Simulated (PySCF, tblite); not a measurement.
Isomers of C5H7NO2Si. Calculated harmonic vibrations of the isolated species, GFN2-xTB (tblite), most abundant isotopes, no scaling. Against measured fundamentals such values can be off by several per cent, at times by over 20. Modes of hydrogen on silicon can be 10 to 20 % off. One conformer each.

Electronic energies: PBE0/pcSseg-1 single points on the GFN2-xTB geometries (PySCF, gas phase).

```tsv
SMILES	electronic energy, lowest = 0 (kcal/mol)
C=C[C@@H](C=O)O[SiH2]C#N	80.1
N#C[C@@H]1CO[SiH2]C(=O)C1	67.2
N#C[C@H]1C[Si@H](C(=O)O)C1	73.0
C=N[C@H]([SiH3])C(=C=O)C=O	109.2
N#C[C@@H]1CO[SiH2]CC1=O	55.9
C=C(C#N)C[SiH2]OC=O	59.0
C=C(C#N)C[SiH2]C(=O)O	76.4
O[Si@H]1OCc2cccn21	0.0
C=CC(=O)[C@@H](C#N)O[SiH3]	90.4
```

How do GFN2-xTB zero-point energies change the relative energies?

```json
{"SMILES": "O[Si@H]1OCc2cccn21", "ZPE (kcal/mol)": "72.2", "of it from modes above 1550 cm⁻¹": "32.8", "electronic (kcal/mol)": "0.0", "with ZPE, lowest = 0 (kcal/mol)": "0.0", "lowest mode (cm⁻¹)": "99", "rings": "2"}
{"SMILES": "N#C[C@@H]1CO[SiH2]CC1=O", "ZPE (kcal/mol)": "69.8", "of it from modes above 1550 cm⁻¹": "33.9", "electronic (kcal/mol)": "55.9", "with ZPE, lowest = 0 (kcal/mol)": "53.5", "lowest mode (cm⁻¹)": "68", "rings": "1"}
{"SMILES": "C=C(C#N)C[SiH2]OC=O", "ZPE (kcal/mol)": "67.3", "of it from modes above 1550 cm⁻¹": "36.4", "electronic (kcal/mol)": "59.0", "with ZPE, lowest = 0 (kcal/mol)": "54.1", "lowest mode (cm⁻¹)": "34", "rings": "0"}
{"SMILES": "N#C[C@@H]1CO[SiH2]C(=O)C1", "ZPE (kcal/mol)": "69.5", "of it from modes above 1550 cm⁻¹": "33.6", "electronic (kcal/mol)": "67.2", "with ZPE, lowest = 0 (kcal/mol)": "64.4", "lowest mode (cm⁻¹)": "44", "rings": "1"}
{"SMILES": "N#C[C@H]1C[Si@H](C(=O)O)C1", "ZPE (kcal/mol)": "69.9", "of it from modes above 1550 cm⁻¹": "35.5", "electronic (kcal/mol)": "73.0", "with ZPE, lowest = 0 (kcal/mol)": "70.7", "lowest mode (cm⁻¹)": "27", "rings": "1"}
{"SMILES": "C=C(C#N)C[SiH2]C(=O)O", "ZPE (kcal/mol)": "67.0", "of it from modes above 1550 cm⁻¹": "37.1", "electronic (kcal/mol)": "76.4", "with ZPE, lowest = 0 (kcal/mol)": "71.1", "lowest mode (cm⁻¹)": "17", "rings": "0"}
{"SMILES": "C=C[C@@H](C=O)O[SiH2]C#N", "ZPE (kcal/mol)": "67.2", "of it from modes above 1550 cm⁻¹": "36.3", "electronic (kcal/mol)": "80.1", "with ZPE, lowest = 0 (kcal/mol)": "75.0", "lowest mode (cm⁻¹)": "38", "rings": "0"}
{"SMILES": "C=CC(=O)[C@@H](C#N)O[SiH3]", "ZPE (kcal/mol)": "66.0", "of it from modes above 1550 cm⁻¹": "35.4", "electronic (kcal/mol)": "90.4", "with ZPE, lowest = 0 (kcal/mol)": "84.2", "lowest mode (cm⁻¹)": "46", "rings": "0"}
{"SMILES": "C=N[C@H]([SiH3])C(=C=O)C=O", "ZPE (kcal/mol)": "65.0", "of it from modes above 1550 cm⁻¹": "34.6", "electronic (kcal/mol)": "109.2", "with ZPE, lowest = 0 (kcal/mol)": "102.0", "lowest mode (cm⁻¹)": "36", "rings": "0"}
```

The zero-point energies span 7.2 kcal/mol, from `C=N[C@H]([SiH3])C(=C=O)C=O` to `O[Si@H]1OCc2cccn21`. The order is unchanged.

And how do the electronic energies of GFN2-xTB itself compare?

`O[Si@H]1OCc2cccn21` 0.0; `N#C[C@@H]1CO[SiH2]CC1=O` 73.2; `C=C(C#N)C[SiH2]OC=O` 90.4; `N#C[C@@H]1CO[SiH2]C(=O)C1` 84.7; `N#C[C@H]1C[Si@H](C(=O)O)C1` 123.4; `C=C(C#N)C[SiH2]C(=O)O` 126.5; `C=C[C@@H](C=O)O[SiH2]C#N` 113.2; `C=CC(=O)[C@@H](C#N)O[SiH3]` 100.6; `C=N[C@H]([SiH3])C(=C=O)C=O` 131.6 kcal/mol, lowest = 0. Against the energies above, taken from the same isomer `O[Si@H]1OCc2cccn21`, the largest difference is 50.4 kcal/mol.

What do entropy and thermal enthalpy add at 298.15 K and 1 bar (rigid rotor, harmonic oscillator, one conformer each)?

| SMILES | point group | symmetry number | S (cal/(mol K)) | H − H(0) (kcal/mol) | ZPE + H − H(0) − TS (kcal/mol) |
| --- | --- | --- | --- | --- | --- |
| O[Si@H]1OCc2cccn21 | C1 | 1 | 89.7 | 5.91 | 51.4 |
| N#C[C@@H]1CO[SiH2]CC1=O | C1 | 1 | 93.7 | 6.36 | 48.2 |
| C=C(C#N)C[SiH2]OC=O | C1 | 1 | 107.3 | 7.55 | 42.8 |
| N#C[C@@H]1CO[SiH2]C(=O)C1 | C1 | 1 | 96.4 | 6.57 | 47.3 |
| N#C[C@H]1C[Si@H](C(=O)O)C1 | Cs | 1 | 102.2 | 6.96 | 46.4 |
| C=C[C@@H](C=O)O[SiH2]C#N | C1 | 1 | 102.8 | 7.34 | 43.9 |
| C=CC(=O)[C@@H](C#N)O[SiH3] | C1 | 1 | 102.4 | 7.27 | 42.7 |
| C=N[C@H]([SiH3])C(=C=O)C=O | C1 | 1 | 105.0 | 7.62 | 41.3 |

Not tabulated: `C=C(C#N)C[SiH2]C(=O)O` (lowest mode only 17 cm⁻¹).

Wall-clock times with 16 atoms in the input: PBE0/pcSseg-1 NMR shielding in PySCF (9 runs), 24 s to 2 min each. They ran on one thread of various Arm Neoverse and Intel Xeon processors. The hosts were shared with other jobs.
